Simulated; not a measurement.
Ra+, configuration [Rn] 7s1 (the NIST ground configuration).

All-electron calculation, non-relativistic Kohn-Sham, r2SCAN, spin-unpolarised, spherical densities, point nucleus; meta-GGA in the generalised Kohn-Sham scheme; relativity is left out, which matters for an element this heavy. Program: a radial shooting solver on a logarithmic mesh with Libxc functionals.

Energy parts (eV):
total: -628545.68
kinetic: 628412.98
electron-nucleus: -1491556.14
Hartree: 245638.33
exchange-correlation: -11040.86

Orbitals (lengths in bohr, moments of r in powers of bohr; <r^-3> diverges for s and p1/2; r(max) is where P^2 peaks):
orbital,occ.,eigenvalue (eV),<1/r>,<r^-3>,r(max)
1s,2,-91662.76,87.44,-,0.01141
2s,2,-15763.92,20.70,-,0.06181
2p,6,-15218.60,20.73,24470,0.04789
3s,2,-3910.685,8.123,-,0.1675
3p,6,-3647.487,8.076,5490,0.1571
3d,10,-3156.728,8.013,990.4,0.1230
4s,2,-959.4027,3.642,-,0.3676
4p,6,-839.3761,3.558,1380,0.3650
4d,10,-616.8960,3.393,226.1,0.3539
4f,14,-312.2249,3.130,55.80,0.3053
5s,2,-204.1499,1.635,-,0.7727
5p,6,-159.6961,1.543,300.1,0.8012
5d,10,-83.5432,1.331,39.43,0.8774
6s,2,-34.5942,0.6785,-,1.712
6p,6,-22.9158,0.5961,44.48,1.895
6d,0,-7.1021,0.3917,3.092,2.569
7s,1,-6.8275,0.2512,-,4.461
7p,0,-4.6717,0.2153,4.983,5.110

The highest occupied level is 7s at -6.827 eV. The configuration is held as typed, so some empty levels lie below it. Virial ratio -V/T = 2.00021. The density falls to 0.001 e/bohr^3 at r = 4.91 bohr.

Time and hardware: the run behind this took 0.15 s (wall time) on one thread (processor not recorded).
